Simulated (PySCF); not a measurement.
Highest harmonic wavenumber (cm⁻¹) of eight compounds of closed-shell metals: PBE-D3(BJ) beside PBE0-D3(BJ), computed with PySCF for isolated molecules in the bases named; differences from unrounded values. The eight are the first of their class met in an unordered collection, after screening for sound electronic states; none was chosen by its value. Each level has its own optimised geometry.

```tsv
molecule	basis	PBE0-D3(BJ)	PBE-D3(BJ)	difference
Zn(Cl)(Et) (C2H5ClZn), SMILES C[CH2][Zn][Cl]	def2-SVP	3141	3054	-87
Ga(H)2(OH)(MeCN) (C2H6GaNO), SMILES CC#N.[OH][GaH2] (of its parts, which are bonded in the computed structure), neutral, multiplicity 1	def2-SVP	3923	[?]	[?]
AlAsH4O2, SMILES [AsH2][Al]([OH])[OH]	def2-SVP	3996	3817	-179
Ga(H)(Cl)2(NH3) (Cl₂GaH₄N), SMILES N.[Cl][GaH][Cl] (of its parts, which are bonded in the computed structure), neutral, multiplicity 1	def2-SVP	3631	3512	-119
FGeH₃Zn, SMILES [F][Zn][GeH3]	def2-SVP	2151	2080	-70
Ga(H)2(OH)(AsH3) (AsGaH₆O), SMILES [AsH3].[OH][GaH2] (of its parts, which are bonded in the computed structure), neutral, multiplicity 1	def2-SVP	3917	[?]	[?]
Al(Cl)2(Me)(NH3) (CH6AlCl2N), SMILES N.[CH3][Al]([Cl])[Cl] (of its parts, which are bonded in the computed structure), neutral, multiplicity 1	def2-SVP	3621	3501	-120
C₂H₆FGa, SMILES C[CH2][GaH][F]	def2-SVP	3141	[?]	[?]
```

Q: Some entries are withheld; supply them. (The exact figures need the calculation; the answer reports its results.)

A: 
- Ga(H)2(OH)(MeCN) (C2H6GaNO), SMILES CC#N.[OH][GaH2] (of its parts, which are bonded in the computed structure), neutral, multiplicity 1, PBE-D3(BJ): 3742
- Ga(H)2(OH)(MeCN) (C2H6GaNO), SMILES CC#N.[OH][GaH2] (of its parts, which are bonded in the computed structure), neutral, multiplicity 1, difference: -181
- C₂H₆FGa, SMILES C[CH2][GaH][F], PBE-D3(BJ): 3053
- C₂H₆FGa, SMILES C[CH2][GaH][F], difference: -89
- Ga(H)2(OH)(AsH3) (AsGaH₆O), SMILES [AsH3].[OH][GaH2] (of its parts, which are bonded in the computed structure), neutral, multiplicity 1, PBE-D3(BJ): 3734
- Ga(H)2(OH)(AsH3) (AsGaH₆O), SMILES [AsH3].[OH][GaH2] (of its parts, which are bonded in the computed structure), neutral, multiplicity 1, difference: -183

PBE-D3(BJ) lies below PBE0-D3(BJ) in 8 and above it in 0 of the eight; the mean signed difference is -128 and the largest -183 cm⁻¹.
